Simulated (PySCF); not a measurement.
A structure optimised at PBE0-D3(BJ)/def2-SVP (Å):
```
atom  x, y, z in Å
F1    -2.0008   -0.8170    0.9578
C2    -1.3454   -0.4096   -0.1678
C3    -0.9207    0.9968   -0.2757
C4     0.0171    0.1169   -0.0491
C5     1.4548   -0.1642    0.1859
F6     2.1870    0.9401    0.0590
F7     1.6491   -0.6543    1.4083
F8     1.9062   -1.0596   -0.6926
H9    -1.6854   -1.0050   -1.0262
H10   -1.2106    2.0352   -0.4200
```

Charge 0, singlet.

Task: Read off the bonds between heavy atoms and their formal orders.

Result: F1–C2 1.36 Å (single); C2–C3 1.47 Å (single); C3–C4 1.31 Å (double); C4–C5 1.48 Å (single); C5–F6 1.33 Å (single); C5–F7 1.33 Å (single); C5–F8 1.33 Å (single); C2–C4 1.47 Å (single). Bonds to hydrogen (Å): C2–H9 1.10; C3–H10 1.09.

Task: Write the SMILES.

Result: `F[C@H]1C=C1C(F)(F)F`, C4H2F4. Among its features: C=C double bond, CF3 group, C–F bond and cyclopropene ring.

Task: Name the point group.

Result: C1 (no symmetry element, even within 0.4 Å).

Task: Which rings does it hold (smallest set)?

Result: C2–C3–C4 (3 members).

Task: Classify the heavy atoms.

Result: F1: alkyl fluorine; C2: sp3 C–F carbon; C3: alkene CH carbon; C4: fully substituted alkene carbon; C5: CF3 carbon; F6/F7/F8: fluorine of a CF3 group.

Task: What is the arrangement about C2?

Result: It has 4 neighbours (F1, C3, C4, H9) and has angles from 52.8° to 123.3°.

Task: What is the arrangement about C5?

Result: It has 4 neighbours (C4, F6, F7, F8) and is tetrahedral (angles from 107.9° to 111.1°).

The numbers are calculated, not measured.

Timing: the PBE0-D3(BJ)/def2-SVP geometry optimisation behind this (10 atoms in its input) took 56 s of wall time on one thread of Arm Neoverse V2, with a peak memory of 0.51 GiB. The host was shared with other jobs, which can slow a run.
